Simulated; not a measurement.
The numbers below are computed, except where a source is named.
Isoelectronic series with 48 electrons, all held in the configuration [Kr] 4d10 5s2, which need not be the ground one along the series. Code: a radial shooting solver on a logarithmic mesh with Libxc functionals. Model: scalar-relativistic Kohn-Sham, PBE, spin-polarised, spherical densities, point nucleus. Total energies (hartree) and orbital eigenvalues (hartree):

ion,E (hartree),5s,4d
Cd,-5594.65385,-0.20799,-0.43118
I5+,-7110.89313,-2.53615,-3.98724
Ce10+,-8835.3184,-6.17929,-9.46775
Eu15+,-10773.6867,-11.01252,-16.65950
Er20+,-12933.4988,-17.02099,-25.50489
Ta25+,-15323.8963,-24.22044,-35.98238
Pt30+,-17955.8988,-32.64381,-48.08484
Bi35+,-20842.8283,-42.33837,-61.81247
Ra40+,-24000.9465,-53.36617,-77.16984
Np45+,-27450.4047,-65.80686,-94.16436
Lr55+,-35332.9576,-95.36734,-133.1033
Hs60+,-39843.8786,-112.7994,-155.0691
Og70+,-50335.5046,-154.2643,-204.0417

Estimate the row of Cf50+.

Answer. E (hartree) -31216.6944; 5s -79.76277; 4d -112.8054.

Time and hardware: 14 timed runs behind this needed 0.22 to 0.26 s of wall time each (median 0.23 s), on one thread (processor not recorded).
